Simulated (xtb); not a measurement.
C$_{2}$H$_{6}$AlF, singlet, at a GFN2-xTB geometry (such geometries of metal compounds can be far from the true shape).

Input for xtb:
```
$ xtb mol.xyz --gfn 2 --etemp 3000 --json

# file mol.xyz
10

Al    -0.01873622     0.01128456    -0.01949987
C      1.82868265    -0.13941676    -0.74158589
H      2.23712794    -1.14909666    -0.65766910
H      2.53495403     0.51967783    -0.23045799
H      1.84292245     0.13399660    -1.80155726
C     -0.74425394    -0.52313267     1.75297945
H     -1.55785866    -1.24709688     1.64474875
H     -1.17283915     0.33536843     2.27920618
H      0.00348516    -0.96852525     2.41114294
F     -1.12786591     0.68936370    -1.05114186
```

Q: Estimate the HOMO-LUMO gap that GFN2-xTB run with xtb 6.7.1 returns for this input.

A: 4.30 eV

Q: Estimate the dipole moment that GFN2-xTB returns for this input.

A: 2.52 D

Q: What is the computed total energy (a free energy at this electronic temperature) (GFN2-xTB)?

A: -26.406370 Ry

Q: Estimate the partial charges in atom order that GFN2-xTB returns for this input.

A: Al1 0.35, C2 -0.21, H3 0.05, H4 0.05, H5 0.07, C6 -0.21, H7 0.06, H8 0.06, H9 0.05, F10 -0.28
